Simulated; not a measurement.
Reactions of CH5B2N, SMILES `BB1CN1`.

Gas-phase electronic energies from the program, PBE0-D4/def2-TZVP geometries. CBS: MP2 limit from def2 TZ/QZ plus the TZ coupled-cluster correction, frozen cores. This one scheme is used for every species. DFT in def2-TZVPP. For Ge, Se outer-core shells are correlated without core-valence functions, which leaves a few kJ/mol of doubt a bond. Scalar relativity is left out up to krypton. One conformer a species, not always the lowest. Close contacts that the SMILES don't draw, and that count in the energies: O···B 1.66 Å in `BC(O)O`.

| reaction | CCSD(T)/CBS(def2) (kJ/mol) |
| --- | --- |
| `BB1CN1` + H₂Se → `B[SeH]` + `B1CN1` | ? |
| `BB1CN1` + `NB(O)Cl` → `BOB(N)Cl` + `B1CN1` | ? |
| `BB1CN1` + CH₄ → `CB1CN1` + BH₃ | ? |
| `BB1CN1` + `OC(O)O` → `BC(O)O` + `OB1CN1` | -115 |
| `BB1CN1` + `Cl[SiH2][SiH2][GeH3]` → `Cl[SiH2]B1CN1` + `B[SiH2][GeH3]` | 22 |
| `BB1CN1` + `CBS` → `BSBC` + `B1CN1` | -73 |
| `BB1CN1` + `CN[SiH2]N` → `BN[SiH2]NC` + `B1CN1` | -142 |
| `BB1CN1` + `C=N[SiH2]F` → `FB1CN1` + `B[SiH2]N=C` | 66 |
| `BB1CN1` + `C#CB(Cl)Cl` → `ClB(Cl)B1CN1` + `BC#C` | -13 |
| `BB1CN1` + `BCC(O)[SiH3]` → `[SiH3]B1CN1` + `BCC(B)O` | -15 |

(1) Fill in the missing values. (Estimate.)

Largest T1 diagnostic: 0.015, for `BB1CN1`.

## Answers

(1) The calculation gave: `BB1CN1` + H₂Se → `B[SeH]` + `B1CN1`: -95.7 kJ/mol; `BB1CN1` + `NB(O)Cl` → `BOB(N)Cl` + `B1CN1`: -120.8 kJ/mol; `BB1CN1` + CH₄ → `CB1CN1` + BH₃: +4.6 kJ/mol.

Wall times of runs on species here (3 to 14 atoms): PBE0-D4/def2-TZVPP single point (28 runs), 0.25 to 4.5 s each; PBE0-D4/def2-TZVP vibrational analysis (23 runs), 1.7 s to 2.6 min each. They ran on 2 to 4 threads of various AMD EPYC, Arm Neoverse and Intel Xeon processors (where recorded). Some hosts were shared, so the times are rough. The program was a development build.
